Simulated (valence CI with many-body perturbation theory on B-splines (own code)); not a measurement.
## Questions on Cf XXXIII

Level of theory: relativistic CI+MBPT: six valence electrons over a frozen Dirac-Fock core [Kr] 4d10 4f14, radial functions for each j: 9 s, 9 p, 8 d, 6 f, 3 g, 1 h, with the one-electron correlation potential Σ1 (screened to all orders), the two-electron term Σ2, the three-electron term Σ3, Breit, model QED; selected single and double excitations, second order for the rest, scaled by the run's own slope (own B-spline code, finite nucleus).

No measured spectrum was set against this ion. As an estimate, large intervals hold to a few tenths of a per cent, small ones and those within an open d or f shell to about a per cent. Among the levels kept, up to 320 cm⁻¹ of a level comes from second order outside the variational space, and about a tenth of that is noise between levels of different J, which matters for small intervals. The list stops below the first excitations out of the core.

Levels are named by their leading jj configuration (3d3/2^4 stands for four electrons in 3d with j = 3/2), which in mixed levels can hold well under half, so a name can repeat and another be missing.

Rates and lifetimes use the calculated energies. Strong lines usually hold to 10 to 20 %, long lifetimes can be off by a factor of two.

(1) What is the ground level?

(2) What is the ionisation energy?

(3) What are the static dipole polarisabilities of the lowest levels?

(4) Among levels below 215.53 eV, which E1 lines absorb most strongly from the ground level?

(5) Where does the other parity begin?

(6) How well does LS coupling describe the low levels?

(7) Name the longest-lived excited levels whose lifetime is computed, and their main decay.

## Answers

(1) (5s^2 5p1/2^2 5p3/2^2) J=2, composition 68 % 5s2 5p4 3P + 31 % 5s2 5p4 1D, g = 1.340.

(2) 1079.5 eV; NIST lists 1090 ± 50 eV (theoretical).

(3) (5s^2 5p1/2^2 5p3/2^2) J=2 0.115; (5s^2 5p1/2^2 5p3/2^2) J=0 0.115 bohr³, of which the core gives 0.0188.

(4) to (5s^2 5p1/2^2 5p3/2 5d5/2) J=3 at 8.225 nm, f = 0.912; to (5s 5p1/2^2 5p3/2^3) J=2 at 6.675 nm, f = 0.342; to (5s 5p1/2^2 5p3/2^3) J=1 at 6.391 nm, f = 0.225.

(5) At (5s^2 5p1/2^2 5p3/2 5d3/2) J=2, 121.58 eV.

(6) Among the lowest 15 levels the leading LS term, summed over configurations, holds 55 % on average. For single configurations the figures are 55 % in LS and 97 % in jj coupling. Terms mix most in the J = 3 level at 124.23 eV, where the leading one holds 28 %.

(7) (5s^2 5p1/2^2 5p3/2^2) J=0 at 6.12 eV lives 232 ms, mostly by E2 to (5s^2 5p1/2^2 5p3/2^2) J=2; (5s^2 5p1/2^2 5p3/2 5d5/2) J=4 at 141.19 eV lives 27.9 μs, mostly by M1 to (5s^2 5p1/2^2 5p3/2 5d3/2) J=3; (5s^2 5p1/2^2 5p3/2 5d3/2) J=0 at 123.41 eV lives 1.31 μs, mostly by E1 to (5s^2 5p1/2 5p3/2^3) J=1.

Run time: the calculation behind this took 7 min on one thread of Intel Xeon at 2.3 GHz. The host was shared with other jobs.
